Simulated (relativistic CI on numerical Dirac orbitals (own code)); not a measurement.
## Energy levels of No84+

Method of calculation: Dirac-Coulomb-Breit CI, KLI orbitals optimised for each configuration, model QED, unscaled Slater integrals (own radial code, finite nucleus).

Configurations in the expansion (outside the closed core [Ne]): 3s²3p⁶, 3s²3p⁵3d, 3s3p⁶3d, 3s²3p⁵4s, 3s²3p⁵4p, 3s²3p⁵4d, 3s²3p⁵4f, 3s3p⁶4s, 3p⁶3d², 3p⁵3d³, 3p⁵3d²4s, 3p⁵3d²4p, 3p⁵3d²4d, 3p⁵3d²4f, 3p⁶3d4s, 3p⁵3d4s², 3p⁵3d4s4p, 3p⁵3d4s4d, 3p⁵3d4s4f. Double excitations out of closed p, d and f shells are left out; levels of such configurations are missing from the list, as are those of other unlisted configurations, and high levels can miss mixing partners.

```
No.  Configuration  Term  J   E (eV)    %  Lifetime (s)
  1         3s²3p⁶    ¹S  0     0.00  100              
  2       3s²3p⁵3d   ³P°  0   363.09  100              
  3       3s²3p⁵3d   ³P°  1   382.20   60      3.05e-11
  4       3s²3p⁵3d   ³F°  3   383.91   54      1.40e-01
  5       3s²3p⁵3d   ³D°  2   391.35   53      1.84e-04
  6       3s²3p⁵3d   ³F°  4   718.12  100      4.81e-09
  7       3s²3p⁵3d   ¹D°  2   727.40   47      4.37e-09
  8       3s²3p⁵3d   ³D°  3   743.69   71      4.12e-09
  9       3s²3p⁵3d   ¹P°  1   788.06   59      2.02e-13
 10       3s²3p⁵3d   ³F°  2  2113.53   74      2.04e-11
 11       3s²3p⁵3d   ³D°  1  2171.69   48      1.68e-14
 12       3s²3p⁵3d   ³P°  2  2462.45   47      2.01e-11
 13       3s²3p⁵3d   ³F°  3  2469.70   44      2.00e-11
 14        3s3p⁶3d    ³D  1  2488.25  100      1.03e-14
 15        3s3p⁶3d    ³D  2  2499.85   65      1.01e-14
 16        3s3p⁶3d    ³D  3  2832.84  100      1.02e-14
 17        3s3p⁶3d    ¹D  2  2855.42   65      1.03e-14
 18       3s²3p⁵4s   ³P°  2  4828.29  100      1.79e-12
 19       3s²3p⁵4s   ¹P°  1  4834.68   66      5.79e-15
 20       3s²3p⁵4p    ³P  1  4970.93   50      1.03e-14
 21       3s²3p⁵4p    ³D  2  4972.99   50      1.03e-14
 22         3p⁶3d²    ³F  2  5001.52   69              
 23         3p⁶3d²    ³P  0  5041.36   64              
 24         3p⁶3d²    ³F  3  5340.47  100              
 25         3p⁶3d²    ³P  2  5356.99   50              
 26         3p⁶3d²    ¹G  4  5361.12   77              
 27         3p⁶3d²    ³P  1  5366.45  100              
 28     3p⁵3d³(2D)   ³D°  2  5371.02   28              
 29     3p⁵3d³(2D)   ³P°  1  5382.65   25              
 30     3p⁵3d³(2D)   ³F°  3  5385.51   26              
 31     3p⁵3d³(2D)   ³P°  0  5386.12   52              
 32       3s²3p⁵4p    ¹P  1  5648.03   56      1.81e-14
 33       3s²3p⁵4p    ³D  3  5648.19  100      1.79e-14
 34       3s²3p⁵4p    ³P  2  5657.56   67      1.75e-14
 35       3s²3p⁵4p    ¹S  0  5690.29   64      1.95e-14
 36         3p⁶3d²    ³F  4  5691.54   77              
 37     3p⁵3d³(4F)   ⁵F°  3  5694.80   38              
 38     3p⁵3d³(4F)   ⁵G°  4  5702.81   33              
 39     3p⁵3d³(2P)   ³P°  2  5706.10   22              
 40         3p⁶3d²    ¹D  2  5707.01   48              
 41     3p⁵3d³(2G)   ³H°  6  5711.64   41              
 42     3p⁵3d³(4F)   ⁵D°  2  5712.73   39              
 43     3p⁵3d³(2F)   ³G°  5  5713.70   34              
 44     3p⁵3d³(4F)   ⁵D°  1  5713.86   39              
 45     3p⁵3d³(4F)   ³G°  3  5716.89   42
```

Energies count from the lowest computed level; ° marks odd parity; lifetimes are radiative, by E1, M1, E2, M2, E3 decay to levels of this space only; some are left blank where a channel outside the calculation adds to the decay or the decay crosses a small, uncertain gap. Percentages are summed over parent terms; the parents shown are those of the largest component, closed shells are left out there.

The mean weight of the leading LS term, summed over parents, in these 45 levels is 61 %, and that of the leading jj configuration (from the same eigenvectors) 100 %, so jj coupling describes them better and the LS labels are nominal.

At this charge energies of transitions that change n are usually good to better than 1 %, and those within a shell (Δn = 0) to a few per cent.

LS names give the leading component of a level, which can be under half, so a name can repeat, a term be missing and a line seem to break the LS rules.

The run behind this took 2.7 s on one thread of Arm Neoverse N1. The host was shared with other jobs, which can slow a run.
